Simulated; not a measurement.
Isolated molecules relaxed with PBE0-D4/def2-TZVP; ΔE leaves out vibrations. CCSD(T)/CBS is the MP2 limit (def2-TZVPP, def2-QZVPP) plus CCSD(T) − MP2 in def2-TZVPP, frozen cores. This one scheme is used for every species. DFT in def2-TZVPP. B3LYP here is the variant with VWN-RPA as its local correlation; programs differ in this. One conformer a species, not always the lowest.

Consider the formal exchange of groups at the Si–Si bond: `O[Si@H](F)[Si@H](O)F` + SiH₄ → `O[SiH](F)[SiH3]` + `O[SiH2]F`.

`O[Si@H](F)[Si@H](O)F`:

```xyz
10

O    -0.757   -1.338   -1.362
Si    0.640   -0.613   -0.902
F     1.715   -1.707   -0.439
Si    0.235    0.813    0.940
O    -1.370    0.851    1.271
F     0.761    2.274    0.545
H    -1.287   -1.773   -0.692
H     1.159    0.039   -2.125
H     0.884    0.429    2.212
H    -1.981    1.025    0.552
```

SiH₄:

Z-matrix (Å, degrees):
```
Si
H 1 1.485
H 1 1.485 2 109.5
H 1 1.485 2 109.5 3 -120.0
H 1 1.485 2 109.5 3 120.0
```

`O[SiH](F)[SiH3]`:

Z-matrix (Å, degrees):
```
Si
F 1 1.603
Si 1 2.339 2 109.3
O 1 1.636 2 110.2 3 117.2
H 1 1.488 2 105.0 3 -123.8
H 3 1.487 1 109.5 2 -177.0
H 3 1.486 1 110.3 2 62.6
H 3 1.487 1 109.6 2 -57.8
H 4 0.959 1 118.9 2 71.5
```

`O[SiH2]F`:

```xyz
6

O    -0.054    1.065   -0.695
Si    0.130   -0.367    0.061
F    -1.278   -1.092    0.261
H    -0.451    1.796   -0.219
H     0.956   -1.203   -0.828
H     0.698   -0.199    1.419
```

```
               species  B3LYP-D4 energy (Eh)
`O[Si@H](F)[Si@H](O)F`            -931.99542
                  SiH₄            -291.91967
     `O[SiH](F)[SiH3]`            -757.32418
            `O[SiH2]F`            -466.59584
```

(1) Work out ΔE.

(2) What do rigid-rotor, harmonic-oscillator terms from PBE0-D4/def2-TZVP frequencies (298.15 K, 1 bar) make of the CCSD(T)/CBS value? (Estimate.)

Largest T1 diagnostic among the species: 0.013.

## Answers

(1) ΔE = (-757.32418) + (-466.59584) − (-931.99542) − (-291.91967) = -0.00493 Eh = -12.9 kJ/mol. CCSD(T)/CBS gives -18.4 kJ/mol.

(2) The program gave: ΔZPE = +2.2 kJ/mol, ΔH = -18.1 kJ/mol, ΔS = 25 J/(mol·K), ΔG = -25.7 kJ/mol. Modes under 50 cm⁻¹ make the entropy rough.

From BLYP to BHLYP (50 % exact exchange), in def2-TZVPP and without D4, ΔE moves by −5.0 kJ/mol. The D4 term adds +3.3 kJ/mol with B3LYP and +2.0 kJ/mol with PBE0; it sums over pairs of atoms, weighted by their polarisabilities, and B3LYP, whose exchange is more repulsive, gets the larger term.

Wall times of runs on species here (5 to 10 atoms): PBE0-D4/def2-TZVPP single point (4 runs), 0.45 to 4.4 s each on 2 to 4 threads; B3LYP-D4/def2-TZVPP single point (4 runs), 0.65 to 7.5 s each on 2 to 4 threads; CCSD(T)/def2-QZVPP single point, 12 s on 2 threads; MP2/def2-QZVPP single point (3 runs), 7.5 to 41 s each on 2 to 4 threads; CCSD(T)/def2-TZVPP single point (4 runs), 1 s to 2.8 min each on 2 to 4 threads; PBE0-D4/def2-TZVP vibrational analysis (4 runs), 9 s to 5 min each on 2 to 4 threads. The processor wasn't recorded. The program was a development build.
